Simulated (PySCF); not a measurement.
Computed with PySCF with PBE-D3(BJ)/def2-TZVP.

```python
import json, numpy as np
from pyscf import gto, dft
from fastk import lowrank_exchange
atoms = """
N      2.019047     0.266949    -0.192272
C      0.789895     0.008732    -0.122949
N     -0.350495     0.656968    -0.623568
C     -1.156952    -0.303981     0.131669
O      0.056503    -1.034200     0.471593
H      2.588104    -0.434054     0.289846
H     -0.450022     1.663282    -0.506770
H     -1.656927     0.090105     1.031100
H     -1.839152    -0.913800    -0.478649
"""
def scf(charge, spin, dm0=None):
    mol = gto.M(atom=atoms, basis='def2-tzvp', ecp={}, charge=charge, spin=spin, verbose=4, max_memory=5040)
    mf = dft.KS(mol, xc='pbe').density_fit(auxbasis="def2-universal-jkfit")
    mf.disp = 'd3bj'
    mf.grids.level = 3
    mf.conv_tol = 1e-8
    mf.max_cycle = 60
    mf.kernel(dm0)
    if not mf.converged:
        mf = mf.newton().run(mf.mo_coeff, mf.mo_occ).undo_soscf()
    return mf
mf = scf(0, 0)
lowrank_exchange(mf)  # same exchange matrices as the stock routine, built faster for response steps
e, occ = np.ravel(mf.mo_energy), np.ravel(mf.mo_occ)
ev = 27.211386245988
occupied, empty = np.sort(e[occ > 0]) * ev, np.sort(e[occ == 0]) * ev
print("highest occupied levels (eV):", np.round(occupied[-6:], 3))
print("lowest empty levels (eV):", np.round(empty[:6], 3))
res = dict(converged=bool(mf.converged), energy=mf.e_tot, dispersion=float(mf.get_dispersion()) if mf.do_disp() else 0.0, nlc=bool(mf.do_nlc()), nao=mf.mol.nao, cycles=mf.cycles,
           occupied=occupied[-8:].tolist(), empty=empty[:8].tolist(), dipole=mf.dip_moment().tolist(), s2=float(mf.spin_square()[0]),
           mulliken=mf.mulliken_pop(verbose=3)[1].tolist(), meta_lowdin=mf.mulliken_meta(verbose=3)[1].tolist())
mf.grids = dft.gen_grid.Grids(mf.mol).set(level=1).build()  # coarser grid for the response steps
for singlet, n in ((True, 6), (False, 3)):
    td = mf.TDA(); td.singlet = singlet; td.nstates = n; td.conv_tol = 1e-4; td.kernel(); td.analyze(verbose=3)
    res["singlets" if singlet else "triplets"] = dict(e=(td.e * ev).tolist(), converged=np.ravel(td.converged).tolist(), f=td.oscillator_strength().tolist() if singlet else None)
dm = mf.make_rdm1()
res["vertical"] = []
for charge, spin in [(1, 1)]:
    ion = scf(charge, spin, np.array([dm / 2, dm / 2]) if dm.ndim == 2 else dm.sum(0))
    res["vertical"].append(dict(charge=charge, spin=spin, energy=ion.e_tot, converged=bool(ion.converged), s2=float(ion.spin_square()[0]), homo=float(np.ravel(ion.mo_energy)[np.ravel(ion.mo_occ) > 0].max() * ev)))
json.dump(res, open("result.json", "w"))
```

Output (fastk is a local helper that only speeds up exchange builds; the second block of atomic charges is the meta-Löwdin one):

```
nuclear repulsion = 174.407740335435
number of shells = 71
number of NR pGTOs = 262
number of NR cGTOs = 179
basis = def2-tzvp
ecp = {}

******** <class 'pyscf.df.df_jk.DFRKS'> ********
method = DFRKS
initial guess = minao
damping factor = 0
level_shift factor = 0
DIIS = <class 'pyscf.scf.diis.CDIIS'>
diis_start_cycle = 1
diis_space = 8
diis_damp = 0
SCF conv_tol = 1e-08
SCF conv_tol_grad = None
SCF max_cycles = 60
direct_scf = False
XC library pyscf.dft.libxc version 7.1.2
    S. Lehtola, C. Steigemann, M. J. T. Oliveira, and M. A. L. Marques,  SoftwareX 7, 1–5 (2018)
XC functionals = pbe
    J. P. Perdew, K. Burke, and M. Ernzerhof,  Phys. Rev. Lett. 77, 3865 (1996)
    J. P. Perdew, K. Burke, and M. Ernzerhof,  Phys. Rev. Lett. 78, 1396 (1997)
    J. P. Perdew, K. Burke, and M. Ernzerhof,  Phys. Rev. Lett. 77, 3865 (1996)
    J. P. Perdew, K. Burke, and M. Ernzerhof,  Phys. Rev. Lett. 78, 1396 (1997)
radial grids:
    Treutler-Ahlrichs [JCP 102, 346 (1995); DOI:10.1063/1.469408] (M4) radial grids

becke partition: Becke, JCP 88, 2547 (1988); DOI:10.1063/1.454033
grids dens level: 3
symmetrized grids: False
small_rho_cutoff = 0
Initial guess from minao.
tot grids = 109360
Calc dispersion correction with DFTD3.
Parameters: xc=pbe, version=d3bj, atm=False
init E= -263.772385672762
  HOMO = -0.28137283029799  LUMO = -0.0423244414059987  gap/eV = 6.50484
cycle= 1 E= -263.004600103169  delta_E= 0.768  |g|= 0.779  |ddm|= 2.34
  HOMO = -0.121590775278147  LUMO = 0.00258804750431096  gap/eV = 3.37908
cycle= 2 E= -262.57254067457  delta_E= 0.432  |g|= 1.64  |ddm|= 2.18
  HOMO = -0.205707083979735  LUMO = 0.00881795085939985  gap/eV = 5.83752
cycle= 3 E= -263.108724797997  delta_E= -0.536  |g|= 0.229  |ddm|=  1.7
  HOMO = -0.221115767257057  LUMO = -0.00353052459131615  gap/eV = 5.92080
cycle= 4 E= -263.118694298404  delta_E= -0.00997  |g|= 0.115  |ddm|= 0.24
  HOMO = -0.221588284167797  LUMO = -0.00323420323756076  gap/eV = 5.94172
cycle= 5 E= -263.120945191715  delta_E= -0.00225  |g|= 0.0527  |ddm|= 0.0928
  HOMO = -0.218135276222004  LUMO = -0.00120819134911396  gap/eV = 5.90289
cycle= 6 E= -263.121452761504  delta_E= -0.000508  |g|= 0.0153  |ddm|= 0.0429
  HOMO = -0.218373411890305  LUMO = -0.00100168497102945  gap/eV = 5.91499
cycle= 7 E= -263.121496632018  delta_E= -4.39e-05  |g|= 0.00475  |ddm|= 0.0115
  HOMO = -0.218512949085991  LUMO = -0.00119648742829575  gap/eV = 5.91348
cycle= 8 E= -263.121501352943  delta_E= -4.72e-06  |g|= 0.000522  |ddm|= 0.0036
  HOMO = -0.218473958907445  LUMO = -0.00116683832121048  gap/eV = 5.91323
cycle= 9 E= -263.121501410635  delta_E= -5.77e-08  |g|= 0.000123  |ddm|= 0.000562
  HOMO = -0.218479900152708  LUMO = -0.00117116999900728  gap/eV = 5.91327
cycle= 10 E= -263.121501414345  delta_E= -3.71e-09  |g|= 3.38e-05  |ddm|= 0.000146
  HOMO = -0.218477618179303  LUMO = -0.00116759207642057  gap/eV = 5.91331
Extra cycle  E= -263.121501413827  delta_E= 5.18e-10  |g|= 5.86e-05  |ddm|= 6.7e-05
converged SCF energy = -263.121501413827
highest occupied levels (eV): [-10.489  -9.493  -8.996  -7.321  -6.7    -5.945]
lowest empty levels (eV): [-0.032  0.259  0.438  1.057  1.498  2.142]
Calc dispersion correction with DFTD3.
Parameters: xc=pbe, version=d3bj, atm=False
Dipole moment(X, Y, Z, Debye): -2.75141,  0.43865,  1.04050
 ** Mulliken atomic charges  **
charge of    0N =     -0.31632
charge of    1C =      0.13552
charge of    2N =     -0.28856
charge of    3C =      0.04010
charge of    4O =     -0.23582
charge of    5H =      0.21645
charge of    6H =      0.22300
charge of    7H =      0.10850
charge of    8H =      0.11713
 ** Mulliken atomic charges  **
charge of    0N =     -0.47451
charge of    1C =      0.36787
charge of    2N =     -0.33697
charge of    3C =      0.08092
charge of    4O =     -0.36088
charge of    5H =      0.23492
charge of    6H =      0.24624
charge of    7H =      0.11572
charge of    8H =      0.12668
tot grids = 35672

******** <class 'pyscf.tdscf.rks.TDA'> for <class 'pyscf.df.df_jk.DFRKS'> ********
nstates = 6 singlet
deg_eia_thresh = 1.000e-03
wfnsym = None
conv_tol = 0.0001
eigh lindep = 1e-12
eigh level_shift = 0
eigh max_cycle = 100

Excitation energies (eV)
[6.16294887 6.45318303 6.80172458 6.97527861 7.10735931 7.23300857]

** Singlet excitation energies and oscillator strengths **
Excited State   1:      6.16295 eV    201.18 nm  f=0.0032
Excited State   2:      6.45318 eV    192.13 nm  f=0.0058
Excited State   3:      6.80172 eV    182.28 nm  f=0.0048
Excited State   4:      6.97528 eV    177.75 nm  f=0.0211
Excited State   5:      7.10736 eV    174.44 nm  f=0.0092
Excited State   6:      7.23301 eV    171.41 nm  f=0.0158

******** <class 'pyscf.tdscf.rks.TDA'> for <class 'pyscf.df.df_jk.DFRKS'> ********
nstates = 3 triplet
deg_eia_thresh = 1.000e-03
wfnsym = None
conv_tol = 0.0001
eigh lindep = 1e-12
eigh level_shift = 0
eigh max_cycle = 100

Excitation energies (eV)
[5.3571682  6.00346106 6.22137108]

** Triplet excitation energies and oscillator strengths **
Excited State   1:      5.35717 eV    231.44 nm  f=0.0000
Excited State   2:      6.00346 eV    206.52 nm  f=0.0000
Excited State   3:      6.22137 eV    199.29 nm  f=0.0000

nuclear repulsion = 174.407740335435
number of shells = 71
number of NR pGTOs = 262
number of NR cGTOs = 179
basis = def2-tzvp
ecp = {}

******** <class 'pyscf.df.df_jk.DFUKS'> ********
method = DFUKS
initial guess = minao
damping factor = 0
level_shift factor = 0
DIIS = <class 'pyscf.scf.diis.CDIIS'>
diis_start_cycle = 1
diis_space = 8
diis_damp = 0
SCF conv_tol = 1e-08
SCF conv_tol_grad = None
SCF max_cycles = 60
direct_scf = False
number electrons alpha = 19  beta = 18
XC library pyscf.dft.libxc version 7.1.2
    S. Lehtola, C. Steigemann, M. J. T. Oliveira, and M. A. L. Marques,  SoftwareX 7, 1–5 (2018)
XC functionals = pbe
    J. P. Perdew, K. Burke, and M. Ernzerhof,  Phys. Rev. Lett. 77, 3865 (1996)
    J. P. Perdew, K. Burke, and M. Ernzerhof,  Phys. Rev. Lett. 78, 1396 (1997)
    J. P. Perdew, K. Burke, and M. Ernzerhof,  Phys. Rev. Lett. 77, 3865 (1996)
    J. P. Perdew, K. Burke, and M. Ernzerhof,  Phys. Rev. Lett. 78, 1396 (1997)
radial grids:
    Treutler-Ahlrichs [JCP 102, 346 (1995); DOI:10.1063/1.469408] (M4) radial grids

becke partition: Becke, JCP 88, 2547 (1988); DOI:10.1063/1.454033
grids dens level: 3
symmetrized grids: False
small_rho_cutoff = 0
tot grids = 109360
Calc dispersion correction with DFTD3.
Parameters: xc=pbe, version=d3bj, atm=False
init E= -263.121501413826
  alpha nocc = 19  HOMO = -0.218481572467681  LUMO = -0.00117446986559385
  beta  nocc = 18  HOMO = -0.246224136323995  LUMO = -0.218481572467681

WARN: HOMO -0.218481572467681 >= LUMO -0.218481572467681

cycle= 1 E= -262.73800264402  delta_E= 0.383  |g|= 0.272  |ddm|= 0.542
  alpha nocc = 19  HOMO = -0.551601252374368  LUMO = -0.325649914110066
  beta  nocc = 18  HOMO = -0.569521126410855  LUMO = -0.531992135517665
  HOMO = -0.551601252374  LUMO = -0.531992135518  gap/eV = 0.53359
cycle= 2 E= -262.570141418226  delta_E= 0.168  |g|= 0.662  |ddm|= 0.758
  alpha nocc = 19  HOMO = -0.518300385880734  LUMO = -0.272099782519653
  beta  nocc = 18  HOMO = -0.520801340460967  LUMO = -0.485410778102406
  HOMO = -0.518300385881  LUMO = -0.485410778102  gap/eV = 0.89497
cycle= 3 E= -262.742094445964  delta_E= -0.172  |g|= 0.306  |ddm|= 0.536
  alpha nocc = 19  HOMO = -0.505342035492559  LUMO = -0.253162852950791
  beta  nocc = 18  HOMO = -0.502249535095569  LUMO = -0.471248140114383
  HOMO = -0.502249535096  LUMO = -0.471248140114  gap/eV = 0.84359
cycle= 4 E= -262.776963733106  delta_E= -0.0349  |g|= 0.0857  |ddm|= 0.221
  alpha nocc = 19  HOMO = -0.502765615833507  LUMO = -0.251859813647137
  beta  nocc = 18  HOMO = -0.50594779977649  LUMO = -0.466778430984679
  HOMO = -0.502765615834  LUMO = -0.466778430985  gap/eV = 0.97926
cycle= 5 E= -262.777421988917  delta_E= -0.000458  |g|= 0.0826  |ddm|= 0.119
  alpha nocc = 19  HOMO = -0.501228341948649  LUMO = -0.248454097732999
  beta  nocc = 18  HOMO = -0.501053194439886  LUMO = -0.46341300911703
  HOMO = -0.50105319444  LUMO = -0.463413009117  gap/eV = 1.02424
cycle= 6 E= -262.780709781949  delta_E= -0.00329  |g|= 0.0217  |ddm|= 0.066
  alpha nocc = 19  HOMO = -0.50169329169222  LUMO = -0.248582446462933
  beta  nocc = 18  HOMO = -0.500964237178376  LUMO = -0.462982184498145
  HOMO = -0.500964237178  LUMO = -0.462982184498  gap/eV = 1.03354
cycle= 7 E= -262.780919254868  delta_E= -0.000209  |g|= 0.00451  |ddm|= 0.0143
  alpha nocc = 19  HOMO = -0.50214811803717  LUMO = -0.248514777135508
  beta  nocc = 18  HOMO = -0.500756558358547  LUMO = -0.462642562109036
  HOMO = -0.500756558359  LUMO = -0.462642562109  gap/eV = 1.03713
cycle= 8 E= -262.780929896119  delta_E= -1.06e-05  |g|= 0.00211  |ddm|= 0.00466
  alpha nocc = 19  HOMO = -0.502336506991272  LUMO = -0.248904980577404
  beta  nocc = 18  HOMO = -0.500972801390884  LUMO = -0.462622684568039
  HOMO = -0.500972801391  LUMO = -0.462622684568  gap/eV = 1.04356
cycle= 9 E= -262.78093223726  delta_E= -2.34e-06  |g|= 0.00134  |ddm|= 0.00231
  alpha nocc = 19  HOMO = -0.50239816926069  LUMO = -0.248843445556268
  beta  nocc = 18  HOMO = -0.501021876990046  LUMO = -0.462635113893771
  HOMO = -0.50102187699  LUMO = -0.462635113894  gap/eV = 1.04456
cycle= 10 E= -262.780933005152  delta_E= -7.68e-07  |g|= 0.000342  |ddm|= 0.000865
  alpha nocc = 19  HOMO = -0.502376263511561  LUMO = -0.248831893125274
  beta  nocc = 18  HOMO = -0.500967989682827  LUMO = -0.462585210043652
  HOMO = -0.500967989683  LUMO = -0.462585210044  gap/eV = 1.04445
cycle= 11 E= -262.780933057285  delta_E= -5.21e-08  |g|= 9.84e-05  |ddm|= 0.000296
  alpha nocc = 19  HOMO = -0.502373894454784  LUMO = -0.248830549955425
  beta  nocc = 18  HOMO = -0.500964879010856  LUMO = -0.462582442206674
  HOMO = -0.500964879011  LUMO = -0.462582442207  gap/eV = 1.04444
cycle= 12 E= -262.780933061619  delta_E= -4.33e-09  |g|= 2.06e-05  |ddm|= 7.53e-05
  alpha nocc = 19  HOMO = -0.502378334356489  LUMO = -0.248837490987359
  beta  nocc = 18  HOMO = -0.500971891755721  LUMO = -0.462587320341587
  HOMO = -0.500971891756  LUMO = -0.462587320342  gap/eV = 1.04450
Extra cycle  E= -262.780933060534  delta_E= 1.09e-09  |g|= 5.23e-05  |ddm|= 4.78e-05
converged SCF energy = -262.780933060534  <S^2> = 0.75775861  2S+1 = 2.0077436
```

Cost: roughly 90 core-seconds.
